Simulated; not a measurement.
(1) Predict a relaxed structure of Au(NCMe)(OH) (C₂H₄AuNO), charge 0, singlet, at PBE0-D4/def2-SVP.

## Answers

(1) 
```
atom   x (Å)   y (Å)   z (Å)
 Au1  -0.520  -1.440  -1.646
  N2  -0.040  -0.135  -0.263
  C3   0.234   0.628   0.557
  C4   0.579   1.586   1.586
  H5   0.827   2.555   1.127
  H6   1.447   1.230   2.159
  H7  -0.270   1.725   2.271
  O8  -0.970  -2.661  -3.085
  H9  -1.288  -3.489  -2.705
```
The metal has 2 neighbours: N 1.96 Å, O 1.94 Å. This is one stationary point.

In the def2 sets Au takes a core potential; there is no spin–orbit coupling.

The PBE0-D4/def2-SVP relaxation behind this (9 atoms in its input) took 19 s of wall time on 2 threads of Arm Neoverse V1. The host was shared, and the program was a development build.
